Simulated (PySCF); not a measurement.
Intended: HP, triplet, geometry from GFN2-xTB, TPSS/cc-pVDZ in PySCF.

Here is a job for PySCF.
```python
from pyscf import gto, scf, dft

mol = gto.Mole()
mol.atom = '''
    P    -0.00000000   -0.00000000   -0.08743423
    H     0.00000000    0.00000000    1.31151351
'''
mol.basis = 'cc-pvdz'
mol.spin = 2
mol.verbose = 3
mol.build()

mf = dft.UKS(mol)
mf.xc = ',tpss'
mf.kernel()
```

Output, abridged:

```
converged SCF energy = -319.229912295741  <S^2> = 2.0003187  2S+1 = 3.0002124
```

Problem. Find the mistake and give the fix.

Solution. A comma was put ahead of the name, which keeps the correlation part alone. The run ends without an error, but with the wrong result: -319.22991 Eh against -341.90038 Eh for the correct input (22.67 Eh). Signs: functional in use ,tpss in place of tpss; <S^2> 2.00 in place of 2.01. Mend: 'tpss'.
```diff
 mf = dft.UKS(mol)
-mf.xc = ',tpss'
+mf.xc = 'tpss'
 mf.kernel()
```
